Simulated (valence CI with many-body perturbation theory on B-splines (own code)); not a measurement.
Values are calculated unless marked as measured or tabulated.
# Hyperfine factors and g values of Rg LXI

Method: configuration interaction combined with many-body perturbation theory (CI+MBPT): five valence electrons over a frozen Dirac-Fock core [Kr] 4d10, a basis of 7 s, 7 p, 7 d, 7 f, 4 g, 2 h functions for each j, with the one-electron correlation potential Σ1, the two-electron term Σ2, the three-electron term Σ3, Breit, model QED; selected CI, second order for the rest, scaled by the run's own slope (own B-spline code, finite nucleus).

No measured spectrum was set against this ion. As an estimate, large intervals hold to a few tenths of a per cent, small ones and those within an open d or f shell to about a per cent. Among the levels kept, up to 960 cm⁻¹ of a level comes from second order outside the variational space, and about a tenth of that is noise between levels of different J, which matters for small intervals. Only levels of the ground parity were solved; by the run's estimate the other parity begins above the list, which can be wrong where configurations are misplaced. The start configuration was taken from a lighter ion of the sequence.

A/g_I is the dipole constant over the nuclear g factor μ/I (μ in nuclear magnetons, uniformly magnetised nucleus), B/Q the quadrupole constant per barn. Both hold the static response of the core; the bare values leave it out. Large factors of s and p1/2 electrons are usually good to 5 to 10 %; those of open d and f shells near neutrality can be off by tens of per cent, and small factors of p3/2, d and f electrons come from cancelling terms and can be off by a factor of two or in sign, in half-filled shells by more. B is blank for J = 1/2, where it vanishes, and for nearly pure S terms. Energies count from the lowest level.

Levels are named by their leading jj configuration (3d3/2^4 stands for four electrons in 3d with j = 3/2), which in mixed levels can hold well under half, so a name can repeat and another be missing. Letters in brackets count levels of one name in rising energy.

```
                       Level  E (cm⁻¹)      g  A/g_I (MHz)  A/g_I bare  B/Q (MHz/b)  B/Q bare
             (4f5/2^5) J=5/2         0  0.784        28600       27900       -30700    -27700
   (4f5/2^4 4f7/2) J=7/2 [a]    289220  0.988        19300       19800       -25400    -23000
   (4f5/2^4 4f7/2) J=5/2 [a]    303190  0.909        23400       23500       -18400    -16200
   (4f5/2^4 4f7/2) J=3/2 [a]    311920  0.828        28100       28000        -9420     -8140
       (4f5/2^4 4f7/2) J=1/2    333250  0.018        64100       59200                       
      (4f5/2^4 4f7/2) J=15/2    336660  0.984        20500       21200         7710      5990
   (4f5/2^4 4f7/2) J=9/2 [a]    350560  0.998        19600       20200        -8910     -8270
  (4f5/2^4 4f7/2) J=11/2 [a]    363510  0.990        20200       20900          492      92.6
      (4f5/2^4 4f7/2) J=13/2    370150  0.980        20600       21300         -706     -1170
   (4f5/2^4 4f7/2) J=7/2 [b]    392510  1.033        18200       19100         2550      2200
   (4f5/2^4 4f7/2) J=9/2 [b]    418580  1.037        18400       19400        21000     18600
   (4f5/2^4 4f7/2) J=5/2 [b]    436330  1.191        11600       13500         6480      5550
  (4f5/2^4 4f7/2) J=11/2 [b]    451300  1.060        17800       19000        41700     36800
   (4f5/2^4 4f7/2) J=3/2 [b]    458600  1.435         -172        3070        18200     16000
   (4f5/2^4 4f7/2) J=7/2 [c]    569890  1.200        11500       13600        46900     41400
 (4f5/2^3 4f7/2^2) J=9/2 [a]    610410  1.052        16000       16700       -20600    -18600
 (4f5/2^3 4f7/2^2) J=5/2 [a]    624510  0.921        23200       23500       -20000    -17800
(4f5/2^3 4f7/2^2) J=15/2 [a]    632440  1.044        17900       18900        -3560     -3820
 (4f5/2^3 4f7/2^2) J=7/2 [a]    633490  1.080        14600       15500        -1070      -943
 (4f5/2^3 4f7/2^2) J=3/2 [a]    638660  0.782        28800       28100          592       367
(4f5/2^3 4f7/2^2) J=11/2 [a]    640170  1.046        17100       17900       -13300    -12000
 (4f5/2^3 4f7/2^2) J=1/2 [a]    641060  0.161        62000       58800                       
(4f5/2^3 4f7/2^2) J=13/2 [a]    647850  1.041        17700       18700        -9050     -8400
(4f5/2^3 4f7/2^2) J=17/2 [a]    649580  1.015        18800       19500        18600     16000
 (4f5/2^3 4f7/2^2) J=5/2 [b]    662640  1.174        10500       11900         1060      1070
 (4f5/2^3 4f7/2^2) J=7/2 [b]    673920  0.970        21500       22200        -1810     -1650
 (4f5/2^3 4f7/2^2) J=9/2 [b]    676880  1.076        15900       17000        16500     14500
(4f5/2^3 4f7/2^2) J=15/2 [b]    683830  1.002        19300       20000         3850      3360
    (4f5/2^3 4f7/2^2) J=21/2    684040  1.021        18900       19800        39000     34100
    (4f5/2^3 4f7/2^2) J=19/2    685410  1.020        18800       19600        29500     25800
 (4f5/2^3 4f7/2^2) J=3/2 [b]    687060  1.606       -11000       -7480        12000     10500
 (4f5/2^3 4f7/2^2) J=9/2 [c]    690320  1.033        18100       19000         34.4     -43.2
(4f5/2^3 4f7/2^2) J=17/2 [b]    692490  0.993        20100       20800         -272      -220
(4f5/2^3 4f7/2^2) J=11/2 [b]    694600  0.995        20100       20800         -559      -601
(4f5/2^3 4f7/2^2) J=13/2 [b]    694830  0.997        20300       21100         1450      1200
(4f5/2^3 4f7/2^2) J=13/2 [c]    703160  1.007        19000       19700          122       142
 (4f5/2^3 4f7/2^2) J=9/2 [d]    713300  1.035        18500       19500         2560      2130
(4f5/2^3 4f7/2^2) J=11/2 [c]    714160  1.128        13700       15200        32400     28500
 (4f5/2^3 4f7/2^2) J=5/2 [c]    721310  0.851        26600       26600        14800     13000
(4f5/2^3 4f7/2^2) J=15/2 [c]    729980  1.057        17100       18100        10900      9050
```

Time and hardware: the run behind this took 5.1 min of wall time on one thread of Intel Xeon at 2.3 GHz. The host was shared with other jobs, which can slow a run.
